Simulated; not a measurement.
Values are calculated unless marked as measured or tabulated.
Se+, configuration [Ar] 3d10 4s2 4p3.

Code: a radial shooting solver on a logarithmic mesh with Libxc functionals. Model: scalar-relativistic Kohn-Sham, PBEsol, spin-polarised, spherical densities, finite nucleus; open shells are filled with parallel spins first; Fermi nuclear charge, rms radius 4.14 fm.

Energy parts (eV):
part                       energy
total                  -66068.209
kinetic                 67411.732
electron-nucleus      -158998.217
Hartree                 27856.021
exchange-correlation    -2337.745

Orbitals (lengths in bohr, moments of r in powers of bohr; r(max) is where P^2 peaks):
orbital	occ.	eigenvalue (eV)	r(max)
1s up	1	-12505.53	0.02881
1s down	1	-12505.36	0.02881
2s up	1	-1616.221	0.1646
2s down	1	-1616.129	0.1646
2p up	3	-1423.260	0.1317
2p down	3	-1423.102	0.1318
3s up	1	-223.4041	0.5025
3s down	1	-223.1901	0.5026
3p up	3	-163.0874	0.5004
3p down	3	-162.8399	0.5005
3d up	5	-63.4885	0.4523
3d down	5	-63.1279	0.4522
4s up	1	-27.8601	1.500
4s down	1	-25.0471	1.481
4p up	3	-16.3939	1.751
4p down	0	-13.5576	1.741

The highest occupied level is 4p up at -16.394 eV. For comparison, the ionisation energy in NIST's Atomic Spectra Database is 21.20 eV (measured). In exact Kohn-Sham theory the highest level is minus the ionisation energy, but local and semilocal functionals leave it too shallow, through self-interaction and a potential that decays too fast; potentials with the right tail come closer. Spin moment in Bohr magnetons: 3.

The run behind this took 0.26 s of wall time on one thread (processor not recorded).
